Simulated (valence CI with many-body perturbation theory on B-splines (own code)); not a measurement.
Values are calculated unless marked as measured or tabulated.
# Lv84+: what the settings do

Method: valence CI with perturbative core correlation (CI+MBPT): four valence electrons over a frozen Dirac-Fock core [Ar] 3d10, radial functions for each j: 6 s, 6 p, 5 d, 3 f, 1 g, with the one-electron correlation potential Σ1 (screened to all orders), the two-electron term Σ2, the three-electron term Σ3, Breit, model QED; selected single and double excitations, second order for the rest, scaled by the run's own slope (own B-spline code, finite nucleus).

No measured spectrum was set against this ion. As an estimate, large intervals hold to a few tenths of a per cent, small ones and those within an open d or f shell to about a per cent. The start configuration was taken from a lighter ion of the sequence.

The reference run has the lowest level (4s^2 4p1/2^2) J=0 and an ionisation energy of 8533.85 eV. Its largest variational space holds 9993 state functions.

Levels are named by their leading jj configuration (3d3/2^4 stands for four electrons in 3d with j = 3/2), which in mixed levels can hold well under half, so a name can repeat and another be missing.

Changed runs:
A. core polarisation of operators on → off
B. scale of Σ1 1 → 0; scale of Σ2 1 → 0; three-electron term on → off; selection threshold (hartree) 2e-08 → 1e-06
C. shift of the energy in Σ1 (hartree) 0 → 43.022
D. box radius (bohr) 1.3483 → 0.29 (bad on purpose)

Excitation energies of the reference run in cm⁻¹, and shifts in cm⁻¹:

```
                 Level  Reference  A       B      C
(4s^2 4p1/2 4p3/2) J=1    9487360  0  -14838   +953
(4s^2 4p1/2 4p3/2) J=2    9543070  0  -14114   +954
(4s 4p1/2^2 4p3/2) J=2   11257400  0  -11381   +577
(4s 4p1/2^2 4p3/2) J=1   11460100  0   -5224   +617
(4s^2 4p1/2 4d3/2) J=2   11993600  0   -8640  +1496
(4s^2 4p1/2 4d3/2) J=1   12290200  0   +3731  +1457
(4s^2 4p1/2 4d5/2) J=2   13782900  0   -4585  +2278
(4s 4p1/2^2 4d3/2) J=1   13783400  0   -4306  +1113
(4s^2 4p1/2 4d5/2) J=3   13805500  0   -5599  +2285
(4s 4p1/2^2 4d3/2) J=2   13849100  0   -3689  +1117
(4s 4p1/2^2 4d5/2) J=3   15534900  0   -2383  +1912
(4s 4p1/2^2 4d5/2) J=2   15656300  0    -181  +1903
Ionisation energy (eV)    8533.85  0   -3.91  +0.42
```

No effect on these energies: A.

Run D: It gave no result. The program said: "need at least one array to concatenate".

Timing: 5 timed runs behind this (1 unconverged or failed) lasted 12 to 27 s of wall time each (median 25 s), on one thread of Arm Neoverse V1. The hosts were shared with other jobs, which can slow a run.
